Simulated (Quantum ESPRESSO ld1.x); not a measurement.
Input file for ld1.x (Quantum ESPRESSO 7.5):

```
 &input
    zed=92.0,
    iswitch=1,
    rel=1,
    dft='REVPBE',
    config='[Xe] 4f14 5d10 5f3.25 6s1.75 6p6 7s0 6d0',
    verbosity='high',
    prefix='ld1',
    max_out_wfc=37,
    file_charge='ld1.rho',
 /
```

Command: `OMP_NUM_THREADS=1 ld1.x < ld1.in > ld1.out`

Standard output:

```
     Program LD1 v.7.5 starts

     --------------------------- All-electron run ----------------------------

     scalar relativistic calculation

     atomic number is 92.00
     dft =REVPBE   lsd =0 sic =0 latt =0  beta=0.20 tr2=1.0E-14
     Exchange-correlation= REVPBE
                           (   1   4   4   4   0   0   0)
     mesh =2141 r(mesh) =  99.30654 a.u. xmin = -8.00 dx = 0.00800
     1 Ry =  13.60569312 eV, c = 137.03599908

     n l     nl                  e(Ry)          e(Ha)          e(eV)
     1 0     1S 1( 2.00)   -8535.852464242   -4267.926232121-116136.1891716
     2 0     2S 1( 2.00)   -1597.334579117    -798.667289559 -21732.8440982
     2 1     2P 1( 6.00)   -1326.271592851    -663.135796425 -18044.8442901
     3 0     3S 1( 2.00)    -404.529285255    -202.264642627  -5503.9013144
     3 1     3P 1( 6.00)    -329.325885498    -164.662942749  -4480.7069355
     4 0     4S 1( 2.00)    -104.325221866     -52.162610933  -1419.4169537
     4 1     4P 1( 6.00)     -79.774793034     -39.887396517  -1085.3913530
     3 2     3D 1(10.00)    -264.354301282    -132.177150641  -3596.7234990
     5 0     5S 1( 2.00)     -24.450227857     -12.225113928   -332.6622970
     5 1     5P 1( 6.00)     -16.877001375      -8.438500687   -229.6233015
     4 2     4D 1(10.00)     -55.148351786     -27.574175893   -750.3315506
     4 3     4F 1(14.00)     -29.044687870     -14.522343935   -395.1731100
     5 2     5D 1(10.00)      -8.925453368      -4.462726684   -121.4369795
     5 3     5F 1( 3.25)      -1.883627983      -0.941813992    -25.6280643
     6 0     6S 1( 1.75)      -5.175564691      -2.587782346    -70.4171449
     6 1     6P 1( 6.00)      -3.343175908      -1.671587954    -45.4862255
     7 0     7S 1( 0.00)      -1.602642420      -0.801321210    -21.8050610
     6 2     6D 1( 0.00)      -1.632662307      -0.816331154    -22.2135023

     final scf error:  3.8E-15 reached in  31 iterations

     Etot =  -55955.673353 Ry,  -27977.836677 Ha, -761315.720135 eV

     Ekin =   65901.640114 Ry,   32950.820057 Ha,  896637.491700 eV
     Encl = -141587.333889 Ry,  -70793.666944 Ha,-1926393.814992 eV
     Eh   =   20673.635104 Ry,   10336.817552 Ha,  281279.134962 eV
     Exc  =    -943.614683 Ry,    -471.807342 Ha,  -12838.531805 eV

     normalization and overlap integrals

     s(1S/1S) =  1.000000  <r> =   0.0136  <r2> =    0.0003  r(max) =   0.0081
     s(1S/2S) = -0.054252
     s(1S/3S) = -0.023711
     s(1S/4S) = -0.012036
     s(1S/5S) = -0.006029
     s(1S/6S) = -0.002705
     s(1S/7S) = -0.001170
     s(2S/2S) =  1.000000  <r> =   0.0573  <r2> =    0.0039  r(max) =   0.0481
     s(2S/3S) = -0.015622
     s(2S/4S) = -0.007538
     s(2S/5S) = -0.003731
     s(2S/6S) = -0.001669
     s(2S/7S) = -0.000721
     s(2P/2P) =  1.000000  <r> =   0.0534  <r2> =    0.0035  r(max) =   0.0413
     s(2P/3P) = -0.011756
     s(2P/4P) = -0.005411
     s(2P/5P) = -0.002561
     s(2P/6P) = -0.001038
     s(3S/3S) =  1.000000  <r> =   0.1478  <r2> =    0.0250  r(max) =   0.1362
     s(3S/4S) = -0.005602
     s(3S/5S) = -0.002663
     s(3S/6S) = -0.001182
     s(3S/7S) = -0.000510
     s(3P/3P) =  1.000000  <r> =   0.1521  <r2> =    0.0269  r(max) =   0.1395
     s(3P/4P) = -0.004596
     s(3P/5P) = -0.002089
     s(3P/6P) = -0.000840
     s(4S/4S) =  1.000000  <r> =   0.3201  <r2> =    0.1155  r(max) =   0.3031
     s(4S/5S) = -0.001948
     s(4S/6S) = -0.000841
     s(4S/7S) = -0.000362
     s(4P/4P) =  1.000000  <r> =   0.3449  <r2> =    0.1350  r(max) =   0.3257
     s(4P/5P) = -0.001564
     s(4P/6P) = -0.000614
     s(3D/3D) =  1.000000  <r> =   0.1383  <r2> =    0.0224  r(max) =   0.1142
     s(3D/4D) = -0.003379
     s(3D/5D) = -0.001357
     s(3D/6D) = -0.000429
     s(5S/5S) =  1.000000  <r> =   0.6670  <r2> =    0.4970  r(max) =   0.6327
     s(5S/6S) = -0.000556
     s(5S/7S) = -0.000235
     s(5P/5P) =  1.000000  <r> =   0.7515  <r2> =    0.6335  r(max) =   0.7020
     s(5P/6P) = -0.000397
     s(4D/4D) =  1.000000  <r> =   0.3580  <r2> =    0.1474  r(max) =   0.3283
     s(4D/5D) = -0.001134
     s(4D/6D) = -0.000351
     s(4F/4F) =  1.000000  <r> =   0.3546  <r2> =    0.1472  r(max) =   0.2866
     s(4F/5F) = -0.000543
     s(5D/5D) =  1.000000  <r> =   0.8836  <r2> =    0.8866  r(max) =   0.7979
     s(5D/6D) = -0.000218
     s(5F/5F) =  1.000000  <r> =   1.4139  <r2> =    2.4239  r(max) =   1.0557
     s(6S/6S) =  1.000000  <r> =   1.4659  <r2> =    2.3956  r(max) =   1.3528
     s(6S/7S) = -0.000130
     s(6P/6P) =  1.000000  <r> =   1.7823  <r2> =    3.5544  r(max) =   1.6132
     s(7S/7S) =  1.000000  <r> =   3.3048  <r2> =   12.0990  r(max) =   3.0840
     s(6D/6D) =  1.000000  <r> =   2.5556  <r2> =    7.3916  r(max) =   2.1863

     ------------------------ End of All-electron run ------------------------
```

Run on one thread of a shared host, so times are rough (Intel(R) Xeon(R) Processor @ 2.60GHz): 0.82 s of CPU time, 0.85 s wall, 31 iterations on 2141 mesh points.
